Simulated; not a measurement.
Consider the formal exchange of groups at a Te–C bond: `FC#C[TeH]` + `CBN` → `CB(N)[TeH]` + `C#CF`.

Gas-phase electronic energies from the program, PBE0-D4/def2-TZVP geometries. CCSD(T)/CBS is the MP2 limit (def2-TZVPP, def2-QZVPP) plus CCSD(T) − MP2 in def2-TZVPP, frozen cores. This one scheme is used for every species. DFT in def2-TZVPP. B3LYP here is the variant with VWN-RPA as its local correlation; programs differ in this. def2 core potentials past Kr. For Te outer-core shells are correlated without core-valence functions, which leaves a few kJ/mol of doubt a bond. Each species was taken in one conformer, which may not be the lowest.

| species | B3LYP energy (Eh) |
| --- | --- |
| `FC#C[TeH]` | -444.72801 |
| `CBN` | -121.43077 |
| `CB(N)[TeH]` | -389.56118 |
| `C#CF` | -176.62218 |

Problem. Work out ΔE.

Solution. ΔE = (-389.56118) + (-176.62218) − (-444.72801) − (-121.43077) = -0.02458 Eh = -64.5 kJ/mol. CCSD(T)/CBS gives -77.6 kJ/mol.

Largest T1 diagnostic among the species: 0.013.

From PBE to PBE0 (25 % exact exchange), in def2-TZVPP and without D4, ΔE moves by −3.7 kJ/mol. The D4 term adds −6.5 kJ/mol with B3LYP and −3.5 kJ/mol with PBE0; it sums over pairs of atoms, weighted by their polarisabilities, and B3LYP, whose exchange is more repulsive, gets the larger term.

Wall times of runs on species here (4 to 10 atoms): PBE0-D4/def2-TZVPP single point (4 runs), 1.6 to 6.5 s each on 2 to 4 threads; PBE0-D4/def2-TZVP vibrational analysis (3 runs), 20 to 65 s each on 2 threads. They ran on various AMD EPYC, Arm Neoverse and Intel Xeon processors (where recorded). Some hosts were shared, so the times are rough. The program was a development build.
